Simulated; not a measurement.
Reactions of C₁₀H₂₂O (`CCCCCCCCCCO`).

Program: an electronic-structure code. Geometries: PBE0-D4/def2-TZVP. ΔE: electronic, gas phase. CCSD(T)/CBS is the MP2 limit (def2-TZVPP, def2-QZVPP) plus CCSD(T) − MP2 in def2-TZVPP, frozen cores. This one scheme is used for every species. Functionals use def2-TZVPP. One conformer a species, not always the lowest.

```
                                             reaction  ωB97M-V (eV)  HF/CBS(def2) (eV)  PBE0-D4 (eV)  CCSD(T)/CBS(def2) (eV)
        `CCCCCCCCCCO` + `CBN` → `CBNCO` + `CCCCCCCCC`          0.12               0.04          0.10                    0.14
       `CCCCCCCCCCO` + `CCC` → `CCCCCCCCCCCC` + CH₃OH          0.16               0.25          0.16                    0.14
            `CCCCCCCCCCO` + CH₄ → `CCCO` + `CCCCCCCC`          0.06              -0.15          0.03                    0.06
`CCCCCCCCCCO` + `C=C(C)C` → `C=C(C)CCC` + `CCCCCCCCO`          0.01              -0.11         -0.01                    0.00
```

Largest T1 diagnostic: 0.012, for `CBNCO`.

Wall times of runs on species here: PBE0-D4/def2-TZVP vibrational analysis (6 runs), 1.7 s to 2.4 min each. They ran on 2 to 4 threads of Arm Neoverse V1 (where recorded). Some shared hosts; development build.
